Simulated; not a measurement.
Values are calculated unless marked as measured or tabulated.
All-electron atom: the curium ion Cm+ in [Rn] 5f7 7s2. Level of theory: scalar-relativistic Kohn-Sham, PBEsol, spin-polarised, spherical densities, point nucleus; open shells are filled with parallel spins first (spin-orbit coupling, left out, can overturn this in heavy ions); hard spherical wall at 2.5 bohr (a radial shooting solver on a logarithmic mesh with Libxc functionals).

Unscreened Slater integrals over Kohn-Sham orbitals (cm^-1). They are taken over the spin-up orbitals. Empty in this configuration: 6d.

integral,value
"F0(7s,7s)",125580
"F0(7s,5f)",142650
"G3(7s,5f)",20362
"F0(7s,6p)",129180
"G1(7s,6p)",19879
"F0(7s,6s)",135010
"G0(7s,6s)",13095
"F0(7s,6d)",125230
"G2(7s,6d)",30650
"F0(5f,5f)",175090
"F2(5f,5f)",90246
"F4(5f,5f)",59583
"F6(5f,5f)",43919
"F0(5f,6p)",148880
"F2(5f,6p)",71833
"G2(5f,6p)",47390
"G4(5f,6p)",36484
"F0(5f,6s)",160020
"G3(5f,6s)",53739
"F0(5f,6d)",141450
"F2(5f,6d)",63274
"F4(5f,6d)",38540
"G1(5f,6d)",33185
"G3(5f,6d)",29858
"G5(5f,6d)",24332
"F0(6p,6p)",136210
"F2(6p,6p)",78778
"F0(6p,6s)",142490
"G1(6p,6s)",94123
"F0(6p,6d)",130940
"F2(6p,6d)",73786
"G1(6p,6d)",85030
"G3(6p,6d)",57359
"F0(6s,6s)",150970
"F0(6s,6d)",135800
"G2(6s,6d)",52972
"F0(6d,6d)",127000
"F2(6d,6d)",72817
"F4(6d,6d)",52764

Derived for the open shells (J is the average intra-shell exchange parameter used in DFT+U). 5f: F4/F2 = 0.660, F6/F2 = 0.487, J = (286 F2 + 195 F4 + 250 F6)/6435 = 7523 cm^-1.

The run behind this took 0.45 s on one thread (processor not recorded).
